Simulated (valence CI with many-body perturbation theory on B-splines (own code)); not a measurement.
Ra LXXXIV: calculated level list

Method: valence CI with perturbative core correlation (CI+MBPT): three valence electrons over a frozen Dirac-Fock core [He], a basis of 9 s, 9 p, 8 d, 6 f, 3 g, 1 h functions for each j, with the one-electron correlation potential Σ1, the two-electron term Σ2, the three-electron term Σ3, Breit, model QED; selected CI, second order for the rest, scaled by the run's own slope (own B-spline code, finite nucleus).

No measured spectrum was set against this ion. As an estimate, large intervals hold to a few tenths of a per cent, small ones and those within an open d or f shell to about a per cent.

Levels 1 to 43 of 43, with energies above the lowest level, (2s^2 2p1/2) J=1/2. "Leading %" is the weight of the configuration and term that name the level; weights of strongly mixed levels are sums over their largest components and can fall short, so below about 35 % the name and the second component can differ from the true leading terms, or belong to a minority configuration. In the jj column 3d3/2^4 stands for four electrons in 3d with j = 3/2.

```tsv
No.	Configuration	Term	J	E (eV)	Leading %	Leading jj	g
1	2s2 2p	2P°	1/2	0	100	2s^2 2p1/2 (100 %)	0.590
2	2s 2p2	4P	1/2	372	47	2s 2p1/2^2 (100 %)	1.968
3	2s2 2p	2P°	3/2	3292	99	2s^2 2p3/2 (99 %)	1.281
4	2s 2p2	4P	3/2	3557	89	2s 2p1/2 2p3/2 (100 %)	1.595
5	2s 2p2	2D	5/2	3600	65	2s 2p1/2 2p3/2 (100 %)	1.279
6	2s 2p2	2P	1/2	3697	68	2s 2p1/2 2p3/2 (100 %)	1.276
7	2s 2p2	2D	3/2	3697	60	2s 2p1/2 2p3/2 (100 %)	0.961
8	2p3	2P°	3/2	4079	49	2p1/2^2 2p3/2 (99 %)	1.288
9	2s 2p2	4P	5/2	6867	65	2s 2p3/2^2 (100 %)	1.403
10	2s 2p2	2S	1/2	7007	68	2s 2p3/2^2 (100 %)	1.908
11	2s 2p2	2P	3/2	7008	57	2s 2p3/2^2 (100 %)	1.152
12	2p3	4S°	3/2	7306	56	2p1/2 2p3/2^2 (100 %)	1.419
13	2p3	2D°	5/2	7327	100	2p1/2 2p3/2^2 (100 %)	1.143
14	2p3	2P°	1/2	7404	100	2p1/2 2p3/2^2 (100 %)	0.590
15	2p3	2P°	3/2	10653	51	2p3/2^3 (100 %)	1.274
16	2s2 3s	2S	1/2	16135	98	2s^2 3s (98 %)	1.970
17	2s2 3p	2P°	1/2	16254	97	2s^2 3p1/2 (97 %)	0.644
18	2s 2p 3s	4P°	1/2	16385	86	2s 2p1/2 3s (99 %)	2.343
19	2s 2p 3s	4P°	3/2	16417	57	2s 2p1/2 3s (100 %)	1.503
20	2s 2p 3s	2P°	1/2	16460	96	2s 2p1/2 3s (99 %)	0.652
21	2s 2p 3p	4D	1/2	16485	72	2s 2p1/2 3p1/2 (100 %)	0.242
22	2s 2p 3p	4D	3/2	16517	38	2s 2p1/2 3p1/2 (100 %)	1.058
23	2s 2p 3p	4P	1/2	16582	44	2s 2p1/2 3p1/2 (99 %)	1.874
24	2p2 3s	4P	1/2	16823	44	2p1/2^2 3s (98 %)	1.973
25	2p2 3p	2P°	1/2	16915	47	2p1/2^2 3p1/2 (98 %)	0.634
26	2s2 3p	2P°	3/2	17226	98	2s^2 3p3/2 (98 %)	1.311
27	2s2 3d	2D	3/2	17297	98	2s^2 3d3/2 (98 %)	0.777
28	2s 2p 3p	4P	3/2	17475	31	2s 2p1/2 3p3/2 (100 %)	1.377
29	2s 2p 3p	2D	5/2	17507	38	2s 2p1/2 3p3/2 (90 %)	1.283
30	2s 2p 3p	2D	3/2	17517	42	2s 2p1/2 3p3/2 (100 %)	1.231
31	2s 2p 3p	2P	1/2	17521	45	2s 2p1/2 3p3/2 (100 %)	1.337
32	2s 2p 3d	4F°	3/2	17532	68	2s 2p1/2 3d3/2 (100 %)	0.576
33	2s2 3d	2D	5/2	17546	89	2s^2 3d5/2 (89 %)	1.190
34	2s 2p 3d	4F°	5/2	17568	37	2s 2p1/2 3d3/2 (100 %)	0.979
35	2s 2p 3d	2P°	3/2	17588	30	2s 2p1/2 3d3/2 (100 %)	1.118
36	2s 2p 3d	4D°	1/2	17592	52	2s 2p1/2 3d3/2 (100 %)	0.446
37	2s 2p 3d	4P°	5/2	17786	32	2s 2p1/2 3d5/2 (100 %)	1.287
38	2s 2p 3d	2F°	7/2	17820	42	2s 2p1/2 3d5/2 (100 %)	1.205
39	2s 2p 3d	2P°	3/2	17833	37	2s 2p1/2 3d5/2 (93 %)	1.139
40	2s 2p 3d	2F°	5/2	17834	44	2s 2p1/2 3d5/2 (100 %)	1.074
41	2p2 3p	2P°	3/2	17909	34	2p1/2^2 3p3/2 (92 %)	1.303
42	2p2 3d	2D	3/2	17958	44	2p1/2^2 3d3/2 (98 %)	0.775
43	2p2 3d	2D	5/2	18214	37	2p1/2^2 3d5/2 (98 %)	1.179
```

The ionisation energy to 2s2 1S_0 of the next ion comes out as 28359 eV (NIST: 28370 ± 190 eV (theoretical)). All 43 levels together are meant to be complete up to 18222 eV.

Timing: the calculation behind this needed 9 s (wall time) on one thread of Arm Neoverse V2. The host was shared with other jobs.
